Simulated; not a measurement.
Energy profile

The step: C₂H₄ClI (CC(Cl)I) → C₂H₃Cl (C=CCl) + HI; bonds formed: I1–H8; bonds broken: I1–C2, C5–H8 (atoms numbered as in the saddle structure below).

I1  (-1.664, -1.314, 1.704)
C2  (-0.350, 0.376, -0.677)
H3  (-0.951, -0.311, -1.260)
Cl4  (-0.937, 1.927, -0.596)
C5  (0.818, -0.030, 0.002)
H6  (1.461, 0.766, 0.367)
H7  (1.332, -0.866, -0.472)
H8  (0.289, -0.548, 0.931)
(Å)

Electronic energies by CCSD(T) at an estimated basis limit (MP2 extrapolated from triple and quadruple zeta, plus CCSD(T) − MP2 in triple zeta), on PBE0-D4/def2-TZVP structures; C$_{2}$H$_{4}$ClI, singlet; no counterpoise correction. Basis: def2-TZVPP and def2-QZVPP; cores frozen in the correlated methods. Filled d shells of the heavier atoms are correlated. Core potentials replace the inner electrons of the atoms past krypton. The def2 sets are not built for correlating such inner shells, so the correlated values are less sure here. Extrapolation: Hartree–Fock as exp(−7.88 √X), correlation as X^−2.97.

Task: Give the profile in eV, counted from the start structure. (An estimate is asked for; the value comes from the calculation.)

Result: By the calculation:
| point | eV |
| --- | --- |
| start structure | 0.000 |
| saddle | 2.377 |
| end structure | 0.927 |
| separated: HI (I1, H8; singlet) + C$_{2}$H$_{3}$Cl (linked as [CH2][CH][Cl]; C2, H3, Cl4, C5, H6, H7; singlet) | 1.019 |

T1 diagnostic: at most 0.041. The T1 diagnostic is large here, which may signal multireference character or strong orbital relaxation, so CCSD(T) is less sure.

For scale, one of the runs: CCSD(T)/def2-TZVPP, 210 basis functions, launched by `dft run in.yaml --threads 4 --pin off --events-out ev --progress --plain --max-ram 9574MiB`. Hardware: 4 CPU threads of a Oxide Virtual Turin-like, shared host. Wall time 94 s; peak host memory 3.3 GiB.
